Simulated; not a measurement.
All-electron atom: Kr2+ in [Ar] 3d10 4s2 4p4 (the NIST ground configuration).

All-electron calculation, Dirac Kohn-Sham, OLYP, spin-unpolarised, spherical densities, point nucleus; open shells fill j = l - 1/2 first. Program: a radial shooting solver on a logarithmic mesh with Libxc functionals.

Energy parts (eV):
part                       energy
total                  -75925.857
kinetic                 77975.018
electron-nucleus      -182617.384
Hartree                 31358.184
exchange-correlation    -2641.675

Orbitals (lengths in bohr, moments of r in powers of bohr; <r^-3> diverges for s and p1/2):
| orbital | occ. | eigenvalue (eV) | <r^-3> |
|---|---|---|---|
| 1s1/2 | 2 | -14177.75 | - |
| 2s1/2 | 2 | -1891.114 | - |
| 2p1/2 | 2 | -1711.803 | - |
| 2p3/2 | 4 | -1657.980 | 1428 |
| 3s1/2 | 2 | -290.0329 | - |
| 3p1/2 | 2 | -226.6453 | - |
| 3p3/2 | 4 | -218.7078 | 212.6 |
| 3d3/2 | 4 | -108.2861 | 27.82 |
| 3d5/2 | 6 | -106.9714 | 26.86 |
| 4s1/2 | 2 | -46.0064 | - |
| 4p1/2 | 2 | -31.4598 | - |
| 4p3/2 | 2 | -30.6598 | 21.54 |
| 4d3/2 | 0 | -12.2922 | 1.144 |
| 4d5/2 | 0 | -12.2401 | 1.108 |
| 5s1/2 | 0 | -13.1005 | - |

The highest occupied level is 4p3/2 at -30.660 eV. Summed over all electrons, <r^2> = 25.59 bohr^2, which gives a Langevin (diamagnetic) susceptibility term of -20.3 x 10^-6 cm^3/mol. For comparison, the ionisation energy in NIST's Atomic Spectra Database is 35.84 eV (measured). In exact Kohn-Sham theory the highest level is minus the ionisation energy, but local and semilocal functionals leave it too shallow, through self-interaction and a potential that decays too fast; potentials with the right tail come closer. The density falls to 0.001 e/bohr^3 at r = 3.48 bohr.

Beside tabulated values, note that spin-unpolarised runs miss the spin-polarisation part of the exchange energy of open shells.

Run time: the calculation behind this needed 0.16 s of wall time on one thread (processor not recorded).
